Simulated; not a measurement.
Reactions of C2H4BF (`FB1CC1`).

Gas-phase electronic energies from the program, PBE0-D4/def2-TZVP geometries. CCSD(T)/CBS adds triple-zeta CCSD(T) − MP2 to the extrapolated MP2 energy (def2 sets, frozen cores). This one scheme is used for every species, atoms too. Functionals use def2-TZVPP. Open shells (•) are unrestricted, without spin–orbit coupling. Spin–orbit coupling would lower the free atoms: a little for B, C, F. Elements past krypton have def2 core potentials. For Br, Ga, Sn outer-core shells are correlated without core-valence functions, so the limit isn't a true one: a few kJ/mol of doubt a bond, and 10 to 20 or more in all where bonds break to atoms. Scalar relativity is left out up to krypton. One conformer a species, not always the lowest.

```csv
reaction,CCSD(T)/CBS(def2) (eV)
`FB1CC1` + BH₃ → `BB1CC1` + H–F,0.89
`FB1CC1` + `BC#C[O][AlH2]` → `[AlH2][O]B1CC1` + `BC#CF`,0.63
`FB1CC1` + H₂O → `OB1CC1` + H–F,-0.03
`FB1CC1` + `[CH3][SnH2][BH][SiH3]` → `[SiH3]BB1CC1` + `[CH3][SnH2][F]`,0.12
`FB1CC1` → B• + 2 C• + F• + 4 H•,?
`FB1CC1` + HCl → `ClB1CC1` + H–F,0.33
`FB1CC1` + HBr → `BrB1CC1` + H–F,0.37
`FB1CC1` + `[SH][Al]([Cl])[Cl]` → `ClB1CC1` + `[F][Al]([SH])[Cl]`,0.14
`FB1CC1` + `[OH][AlH2]` → `[AlH2][O]B1CC1` + H–F,?
`FB1CC1` + `C[BH][GaH][CH3]` → `[CH3][GaH][B]1CC1` + `CBF`,?
```

Fill in the missing values. (Estimate.)

The calculation gave: `FB1CC1` → B• + 2 C• + F• + 4 H•: +33.83 eV; `FB1CC1` + `[OH][AlH2]` → `[AlH2][O]B1CC1` + H–F: -0.10 eV; `FB1CC1` + `C[BH][GaH][CH3]` → `[CH3][GaH][B]1CC1` + `CBF`: -0.68 eV.

Largest T1 diagnostic: 0.016, for `[SiH3]BB1CC1`.

Wall-clock times of runs on species here (2 to 13 atoms): PBE0-D4/def2-TZVPP single point (22 runs), 0.15 to 5.5 s each; PBE0-D4/def2-TZVP relaxation (22 runs), 0.65 s to 3.9 min each; CCSD(T)/def2-TZVPP single point (22 runs), 0.25 s to 6.7 min each; PBE0-D4/def2-TZVP vibrational analysis (18 runs), 0.8 s to 4 min each. They ran on 2 to 4 threads of various AMD EPYC and Arm Neoverse processors (where recorded). Some hosts were shared with other jobs. The program was a development build.
